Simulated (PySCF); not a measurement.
Isomers of C8H11N, from PySCF, PBE0-D3(BJ)/def2-SVP geometry optimisation, gas phase. One conformer each, no zero-point energy, no frequencies.

Question: Which isomer lies lowest at this level?
A. `[CH2:1]=[CH:2][C:3](=[CH2:4])/[CH:5]=[CH:6]/[CH:7]=[N:8]/[CH3:9]` with C1–C2–C3–C4 -154°, C2–C3–C5–C6 19°, C5–C6–C7–N8 -179°: A = 3709, B = 671.9, C = 576.8 MHz, dipole 1.37 D
B. `[CH3:1][CH2:2][c:3]1[cH:4][cH:5][c:6]([NH2:7])[cH:8][cH:9]1` with C1–C2–C3–C4 88°: A = 4404, B = 946.6, C = 837.6 MHz, dipole 1.65 D
C. `[CH3:1][CH:2]([CH3:3])[c:4]1[cH:5][cH:6][cH:7][cH:8][n:9]1` with C1–C2–C4–C5 118°: A = 3425, B = 1134, C = 1043 MHz, dipole 1.73 D
D. `[CH:1]#[C:2][C@@H:3]1[CH:4]=[CH:5][CH2:6][N:7]1[CH2:8][CH3:9]` with C6–N7–C8–C9 -164°, C2–C3–C4–C5 -130°, C4–C5–C6–N7 8°, C5–C6–N7–C8 -148°, C2–C3–N7–C6 135°: A = 2001, B = 1709, C = 1000 MHz, dipole 1.07 D
E. `[CH:1]#[C:2][CH:3]1[CH2:4][CH2:5][C:6](=[NH:7])[CH2:8][CH2:9]1` with C2–C3–C4–C5 -68°, C3–C4–C5–C6 -54°, C4–C5–C6–N7 -128°, C5–C6–C8–C9 -51°: A = 2903, B = 1212, C = 1127 MHz, dipole 2.13 D

Answer: B. That is 4-ethylaniline, `CCc1ccc(N)cc1`, 4.5 kcal/mol below the next.

```tsv
SMILES	mapped SMILES	E (Eh)	relative (kcal/mol)	relative (kJ/mol)	dipole (D)
CCc1ccc(N)cc1	[CH3:1][CH2:2][c:3]1[cH:4][cH:5][c:6]([NH2:7])[cH:8][cH:9]1	-365.55644	0.0	0.0	1.65
CC(C)c1ccccn1	[CH3:1][CH:2]([CH3:3])[c:4]1[cH:5][cH:6][cH:7][cH:8][n:9]1	-365.54927	4.5	18.8	1.73
C#CC1CCC(=N)CC1	[CH:1]#[C:2][CH:3]1[CH2:4][CH2:5][C:6](=[NH:7])[CH2:8][CH2:9]1	-365.46735	55.9	233.9	2.13
C=CC(=C)/C=C/C=N/C	[CH2:1]=[CH:2][C:3](=[CH2:4])/[CH:5]=[CH:6]/[CH:7]=[N:8]/[CH3:9]	-365.45064	66.4	277.8	1.37
C#C[C@@H]1C=CCN1CC	[CH:1]#[C:2][C@@H:3]1[CH:4]=[CH:5][CH2:6][N:7]1[CH2:8][CH3:9]	-365.42657	81.5	341.0	1.07
```

As drawn, the lowest has an aromatic ring and an N–H bond, which the highest lacks; the highest has a C≡C bond and a C=C bond outside aromatic rings, which the lowest lacks.

Run times: 5 timed runs behind this (PBE0-D3(BJ)/def2-SVP geometry optimisation; inputs of 20 atoms) needed 42 s to 8 min of wall time each (median 2.1 min), on one thread of various AMD EPYC and Arm Neoverse processors (where recorded). Some hosts were shared with other jobs.
